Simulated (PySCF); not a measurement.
An unknown gives this computed stick spectrum. Method: PySCF 2.14.0, density-fitted response routines, TDDFT CAM-B3LYP/def2-SVPD, vertical, gas phase, core orbitals frozen in the response. Geometries: GFN2-xTB, one conformer each.

```csv
state,λ (nm),f
S1,213.8,0.011
S2,178.8,0.121
S3,170.8,0.033
S4,168.8,0.024
S5,164.4,0.0072
S6,159.8,0.034
S7,155.5,0.019
S8,153.8,0.018
```

Question: Which candidate is it? All have the formula C6H8O2.
A. `COC1=CC(=O)CC1`
B. `C=C/C=C/OC(C)=O`
C. `COC(=O)[C@@H]1C=CC1`

Answer: C. Its S1, at 5.80 eV, is the highest among the candidates; the nearest of the others has S1 at 5.50 eV. S1 is HOMO→LUMO (35%), HOMO-1→LUMO (24%), HOMO-1→LUMO+2 (10%). Löwdin shares by element: HOMO carbon 63% or more, oxygen 13% or more (atoms not listed hold the other 24%); LUMO carbon 55% or more, oxygen 12% or more (atoms not listed hold the other 32%). At the same level the other candidates give, for their lowest levels:
- `COC1=CC(=O)CC1`: 285 nm (f 0.000); 205 nm (f 0.425); 180 nm (f 0.014); 177 nm (f 0.019); 174 nm (f 0.000); T1 3.91 eV; HOMO -8.42, LUMO 0.32 eV
- `C=C/C=C/OC(C)=O`: 226 nm (f 0.941); 214 nm (f 0.001); 188 nm (f 0.000); 182 nm (f 0.037); 182 nm (f 0.000); T1 3.13 eV; HOMO -7.83, LUMO 0.02 eV

Shape of the structure used: `[CH3:1][O:2][C:3](=[O:4])[C@@H:5]1[CH:6]=[CH:7][CH2:8]1`: C1–O2–C3–O4 -1°, O2–C3–C5–C6 -96°.
Triplets come from the Tamm–Dancoff approximation.

Cost: 3 timed runs behind this (TDDFT CAM-B3LYP/def2-SVPD; inputs of 16 atoms) took 60 to 96 s of wall time each, on one thread (processor not recorded).
